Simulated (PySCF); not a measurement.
Estimate the missing entries of this data sheet.

C₇H₇NO (charge +1 and doublet state).
SMILES: `[H]/[C+]=[C]/C(=O)NCC#CC`

Conformer (atom-mapped SMILES and torsion angles): `[H]/[C+:1]=[C:2]/[C:3](=[O:4])[NH:5][CH2:6][C:7]#[C:8][CH3:9]`: C2–C3–N5–C6 172°, C3–N5–C6–C7 153°.

| property | level | value |
| --- | --- | --- |
| point group of the GFN2-xTB geometry | GFN2-xTB | C1 |
| rotational constants A, B, C of the GFN2-xTB geometry | GFN2-xTB | ? |
| isotropic g value | unrestricted B3LYP/pcH-1, mean-field spin–orbit | ? |
| spin squared ⟨S²⟩ | unrestricted B3LYP/pcH-1 | 0.757 |
| largest isotropic hyperfine couplings (means over sets of like nuclei) | unrestricted B3LYP/pcH-1 | ? |

The electronic properties come from PySCF, for the isolated species, density fitting. Hyperfine couplings depend on the geometry, which wasn't re-optimised at a DFT level. The unpaired spin is shared among atoms: the largest Mulliken spin population is 0.25. Couplings of like nuclei are plain means over topologically equivalent atoms, as if these changed places fast (by rotation of a methyl-like group, say); in this geometry the members of some sets differ.

**Question.** What is the isotropic g value?

**Answer.** 2.00626.

**Question.** Give the rotational constants A, B, C of the GFN2-xTB geometry.

**Answer.** 4.921, 0.613, 0.558 GHz.

**Question.** Give the largest isotropic hyperfine couplings (means over sets of like nuclei).

**Answer.** 1H +172.9 (×2), 1H +43.9 (×3), 13C +21.9, 13C -21.2, 13C -20.7 MHz.

⟨S²⟩ is 0.007 above the pure-spin value S(S + 1) = 0.75. With B = h/(8π²I), that is 505.379 GHz u Å² over I, the principal moments of inertia are 102.7, 825.1 and 905.6 u Å² (most abundant isotopes). The rotational constants make it an asymmetric top with κ = (2B − A − C)/(A − C) = -0.98, nearer the prolate limit (−1). At 9.50 GHz, hν = g·μB·B₀ (B₀ the magnetic field) puts the centre of the isotropic spectrum, to first order, at 338.3 mT.

One conformer stands for the species.

The PySCF run behind this (16 atoms in its input) took 3.5 min (wall time) on one thread of Intel Xeon at 2.5 GHz, with a peak memory of 0.98 GiB. The host was shared with other jobs.
